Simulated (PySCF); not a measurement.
## What settings do to a single point of ThO2(N2)5

The sound run of ThO2(N2)5 (singlet) uses PySCF 2.14.0, RKS BP86, Th Stuttgart RSC 1997 with ECP60, O def2-SVP, N def2-SVP; non-relativistic Hamiltonian with scalar-relativistic core potentials where named; density fitting; no spin-orbit coupling, grid (50, 194), threshold 1e-8 Eh and 55 cycles, at the relaxed geometry:

```xyz
13

Th    0.0212   -0.0239    0.0000
O    -0.2303    0.2360    1.8998
O    -0.2303    0.2360   -1.8998
N     2.8356   -0.0557    0.0000
N     3.9514   -0.0660    0.0000
N     0.9507    2.6857    0.0000
N     1.2612    3.7546    0.0000
N    -2.3472    1.6338    0.0000
N    -3.2436    2.2934    0.0000
N    -2.2601   -1.7281    0.0000
N    -3.1831   -2.3513    0.0000
N     0.8888   -2.6897    0.0000
N     1.2465   -3.7473    0.0000
```

There Th1 has a Mulliken charge of 0.36 e and the dipole about the centre of mass is 1.58 D. Each run below changes one thing and starts from free metal ions and neutral atoms unless it says otherwise; with 55 cycles, smearing, a level shift and second-order steps follow where DIIS fails, and their cycles count. Energy shifts count from the sound run. On f atoms grids over 110 angular points are at least (60, 302).

| change | outcome | cycles | energy shift (eV) | largest force component (eV/Å) | charge on Th1 (e) | dipole about the centre of mass (D) |
| --- | --- | --- | --- | --- | --- | --- |
| threshold 1e-05 | converged | 12 | 0.0001 | 0.03 | 0.35 | 1.56 |
| start from the bare core Hamiltonian, limit 95 cycles | not converged | 95 | – | – | – | – |
| grid (99, 590) | converged | 15 | 0.0052 | 0.02 | 0.36 | 1.58 |
| all coordinates × 1.12 | converged | 24 | 6.45 | 11.96 | 0.50 | 2.32 |

Q: How does the run with this change end: spin (2S) set to 8, limit 87 cycles?

A: outcome not converged, cycles 87.

Forces carry noise of the integration grid, about 0.01 to 0.03 eV/Å.

No frequency check is given that shows the relaxed geometry to be a minimum, and it was reached by following one of several unstable modes of a saddle point. The gap of the closed shell is small, and it wasn't tested for a lower spin-broken solution at this geometry. No other spin state of this charge was computed.

Timing: 7 timed runs behind this (inputs of 13 atoms; 2 unconverged or failed) lasted 22 s to 3.8 min of wall time each (median 1.7 min), on 4 threads of Arm Neoverse V1. The hosts were shared with other jobs, which can slow a run.
